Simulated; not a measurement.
Task: Spin polarisation of the 6p5 shell in Fr2+. Start: [Hg] 6p(up 2.5, down 2.5); electrons of 6p are moved from spin down to spin up, other shells keep equal spins. Method: non-relativistic Kohn-Sham, LDA (Slater exchange, Perdew-Wang correlation), spin-polarised, spherical densities, point nucleus; computed with a radial shooting solver on a logarithmic mesh with Libxc functionals. Estimate the energy gained and the exchange splitting at a moment of 1 Bohr magnetons.

Result: At moment 1 the spin-polarisation energy is -0.142 eV and the 6p exchange splitting 0.571 eV, that is 0.571 eV per Bohr magneton; E = -I m^2/4 would give I = 0.570 eV.

Run times: two timed runs behind this took 0.23 s of wall time each, on one thread (processor not recorded).
